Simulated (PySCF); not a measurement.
Species: RuCp(CO)2I, C7H5IO2Ru (singlet state).
Geometry (PBE0-D3(BJ)/def2-SVP, Å), atoms numbered from 1 in this order:
```
atom  x, y, z in Å
Ru1   -0.0409   -0.0284   -0.7179
C2    -1.2196    0.1184    1.1904
C3    -0.1756    1.1025    1.1733
C4     1.0742    0.4209    1.1343
C5     0.8098   -0.9904    1.1305
C6    -0.5998   -1.1611    1.1645
H7    -2.2899    0.3105    1.2302
H8    -0.3105    2.1826    1.2116
H9     2.0566    0.8905    1.1401
H10    1.5510   -1.7870    1.1154
H11   -1.1222   -2.1156    1.1210
C12    1.4173   -0.1077   -1.8815
O13    2.3415   -0.1552   -2.5534
C14   -0.8961    1.2297   -1.7987
O15   -1.4309    2.0320   -2.4139
I16   -1.1992   -1.9757   -2.1794
```

Probes without a nucleus sit at each ring's centroid and 1 Å off its mean plane on both sides; NICS is minus the shielding there, NICSzz its component along the normal. Level: GIAO B3LYP/pcSseg-1 (def2-TZVP on I, def2-TZVP on Ru) (PySCF, non-relativistic apart from core potentials, gas phase) on the PBE0-D3(BJ)/def2-SVP geometry, one conformer. Atoms past krypton carry core potentials. Spin–orbit coupling is left out although an atom past zinc is present.

Ring bond lengths (Å): C2–C3 1.435, C3–C4 1.424, C4–C5 1.436, C5–C6 1.420, C6–C2 1.422.

What do the NICS probes read (ppm)?

```csv
ring,type,NICS(0),"NICS(1), two faces","NICS(1)zz, two faces",rms pucker (Å),"centre to ring atoms, mean (Å)"
C2–C3–C4–C5–C6,5-membered carbocycle,-25.7,-12.3 / -58.0,-30.1 / -27.2,0.00,1.21
```

What can be read from them?

- C2–C3–C4–C5–C6: mean NICS(1)zz -28.6 ppm, shielded. C2, C3, C4, C5, C6 have four or more neighbours, so the value isn't read as a sign of a π ring current. NICS(0) lies 9 ppm above the mean NICS(1).

At the second NICS(1) probe listed for ring C2–C3–C4–C5–C6, 1 Å off the ring, what do the in-plane components average?

The isotropic value is a third of the trace: (3 × -58.0 − (-27.2))/2 = -73.4 ppm.

What are the shieldings of the ring atoms and their hydrogens in the same run (means over atoms taken as equivalent)?

| atoms | environment | σ isotropic (ppm) | principal values of the symmetric part, first atom (ppm) |
| --- | --- | --- | --- |
| C2 (×5) | carbon bonded to 2 C, Ru and H | 87.1 | 45.9, 77.7, 161.5 |
| H7 (×5) | hydrogen on carbon | 26.38 | 22.3, 23.2, 34.5 |

How do the values depend on the level or the medium?

```tsv
level	NICS(0), C2–C3–C4–C5–C6	mean NICS(1)zz, C2–C3–C4–C5–C6
B3LYP/pcSseg-1 (def2-TZVP on I, def2-TZVP on Ru), gas	-25.7	-28.6
PBE0/pcSseg-1 (def2-TZVP on I, def2-TZVP on Ru), gas	-26.2	-29.9
```

The geometry is the same throughout.

Hardware: one thread, Intel Xeon at 2.50 GHz (x86_64), no GPU, shared host with 64 logical CPUs at a one-minute load of 63. Cost: 3.9 min wall, 3.5 min CPU, 1.5 GiB resident at most. This is the whole shielding run at B3LYP/pcSseg-1 (def2-TZVP on I, def2-TZVP on Ru), SCF included.
